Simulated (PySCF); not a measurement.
Compound: TiI2Cl2 (singlet state).
Structure used (PBE0-D3(BJ)/def2-SVP), in Å, numbered top down from 1:
```xyz
5
Cl2I2Ti angstrom
Ti    -0.057   -0.018   -0.069
I     -0.345   -0.092    2.442
I      2.414   -0.026   -0.596
Cl    -0.955    1.761   -0.876
Cl    -0.982   -1.736   -0.964
```

The closed-shell ground state was solved at several levels (PySCF, density fitting, gas phase). Atoms past krypton carry effective core potentials; spin–orbit coupling is left out.

```json
{"level": "B3LYP/pcSseg-1 (pcSseg-2 on Ti, def2-TZVP on I)", "basis functions": "221", "total energy (Eh)": "-2365.7624", "HOMO (eV)": "-7.77", "LUMO (eV)": "-3.90", "gap (eV)": "3.87", "dipole (D)": "0.80"}
{"level": "wB97X-D/def2-SVPD", "basis functions": "158", "total energy (Eh)": "-2365.2699", "HOMO (eV)": "-9.69", "LUMO (eV)": "-2.26", "gap (eV)": "7.43", "dipole (D)": "0.67"}
{"level": "PBE/pcSseg-1 (pcSseg-2 on Ti, def2-TZVP on I)", "basis functions": "221", "total energy (Eh)": "-2364.9326", "HOMO (eV)": "-6.95", "LUMO (eV)": "-4.44", "gap (eV)": "2.51", "dipole (D)": "0.80"}
```

Question: Estimate the row for PBE0/pcSseg-1 (pcSseg-2 on Ti, def2-TZVP on I), a basis of 221 functions; the other rows only guide the guess.

Answer: Total energy -2365.0422 Eh, HOMO -8.03 eV, LUMO -3.74 eV, gap 4.29 eV, dipole 0.83 D.

Question: Over all these levels, which gives the widest orbital gap and which the narrowest?

Answer: wB97X-D/def2-SVPD (range-separated hybrid) has the widest, 7.43 eV, and PBE/pcSseg-1 (pcSseg-2 on Ti, def2-TZVP on I) (GGA) the narrowest, 2.51 eV. Functional and basis both differ between the two, so the spread mixes both effects.

Question: In the pcSseg-1 (pcSseg-2 on Ti, def2-TZVP on I) basis, how does the gap go with the fixed share of exact exchange?

Answer: PBE (0 %) 2.51 eV; B3LYP (20 %) 3.87 eV; PBE0 (25 %) 4.29 eV. Each rise in the share widens the gap here.

Question: How far do the dipole and the HOMO energy spread over the levels?

Answer: The dipole runs from 0.67 to 0.83 D (mean 0.77 D) and the HOMO from -9.69 to -6.95 eV.

The pairwise dispersion term of wB97X-D wasn't added to the energies; at a given geometry it leaves orbitals and properties as they are.

Time and hardware: 4 timed runs behind this (inputs of 5 atoms) took 42 s to 2.6 min of wall time each, on one thread of Arm Neoverse V2. Among them: TDDFT wB97X-D/def2-SVPD, 2.6 min. The hosts were shared with other jobs, which can slow a run.
